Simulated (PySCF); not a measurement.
Saddle point of CH₃BClF, closed shell (CH₃BClF ([CH3][B]([F])[Cl]) → CH₂BF ([CH2][B][F]) + HCl; bonds formed: Cl2–H4; bonds broken: B1–Cl2, C3–H4), PBE0-D4/def2-TZVP structure:

```xyz
7
angstrom
B -0.6207 -0.4899 0.0969
Cl 0.6435 -0.6983 -1.8989
C -0.0208 0.6770 0.6102
H 1.0012 -0.2477 -0.6410
F -1.2489 -1.6120 0.1593
H -0.0930 0.8780 1.6751
H 0.3384 1.4930 -0.0017
```

Energies are electronic, without zero-point energy. Barriers and step energies count from the start structure reached by relaxing down the imaginary mode; all methods use the PBE0-D4 structures, on which another method's saddle can fall below an end. Program: PySCF 2.14 with density fitting (its default auxiliary sets; JK sets also for MP2 and CCSD(T)). Basis: def2-TZVPP, with def2-QZVPP for the basis limit. Cores are frozen in the correlated methods. B3LYP uses VWN-RPA correlation. Extrapolation: Hartree–Fock as exp(−7.88 √X), correlation as X^−2.97.

| method | barrier (kcal/mol) | step energy (kcal/mol) |
| --- | --- | --- |
| SPW92 | 74.53 | 75.10 |
| PBE-D4 | ? | 71.97 |
| r2SCAN-D4 | 80.09 | 75.25 |
| PBE0-D4 | ? | 75.88 |
| B3LYP-D4 | 80.44 | 72.27 |
| BHLYP-D4 | 87.00 | 76.74 |
| wB97M-V | ? | 75.14 |
| HF | 95.03 | 78.19 |
| MP2 | 84.19 | 76.63 |
| CCSD | 86.53 | 76.31 |
| CCSD(T) | 84.16 | 75.70 |

Fill in the withheld barriers. (To be estimated.)

By the calculation: PBE-D4 75.84; wB97M-V 82.57; PBE0-D4 81.69 kcal/mol. Each is the energy of the saddle less that of the start structure, by the same method.

For comparison, the barrier by CCSD(T) at an estimated basis limit (MP2 extrapolated from triple and quadruple zeta, plus CCSD(T) − MP2 in triple zeta) is 83.49 kcal/mol.

No T1 diagnostic of these runs exceeds 0.013.

Labels in which every atom is bracketed show which atoms are joined, not bond orders.

For scale, one of the runs: CCSD(T)/def2-TZVPP, 177 basis functions, launched by `OMP_NUM_THREADS=4 python run.py`. Hardware: 4 CPU threads of an Arm Neoverse V1, shared host. Wall time 4.2 min; peak host memory 1.8 GiB.
